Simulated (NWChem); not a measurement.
System: BAsH3F3; SMILES of its parts FB(F)F.[AsH3]

```xyz
8

B      0.0016     1.6567     0.0552
F      1.1758     1.6458     0.6464
F     -1.0954     1.6127     0.7782
F     -0.0766     1.8660    -1.2404
As     0.0164    -1.4029    -0.3177
H      1.0985    -2.1338    -1.0947
H     -1.1161    -2.1442    -1.0083
H      0.0667    -2.3714     0.8522
```
Atoms are numbered in this order, from 1.

The geometry was optimised at PBE0/def2-SVP.

Give the principal values of the shielding tensors (ppm) of B1, F2, F3, F4, As5 from B3LYP/6-31G* (spherical d), GIAO (NWChem), with their diamagnetic and paramagnetic parts as GIAO splits them.


| atom | σ11 | σ22 | σ33 | isotropic | diamagnetic | paramagnetic |
|---|---|---|---|---|---|---|
| B1 | 96.0 | 106.9 | 107.0 | 103.3 | 200.5 | -97.2 |
| F2 | 185.7 | 359.8 | 387.1 | 310.9 | 468.3 | -157.4 |
| F3 | 185.8 | 359.8 | 387.1 | 310.9 | 468.3 | -157.4 |
| F4 | 185.8 | 359.8 | 387.1 | 310.9 | 468.3 | -157.4 |
| As5 | 1897.8 | 1974.5 | 1974.6 | 1949.0 | 2877.0 | -928.1 |
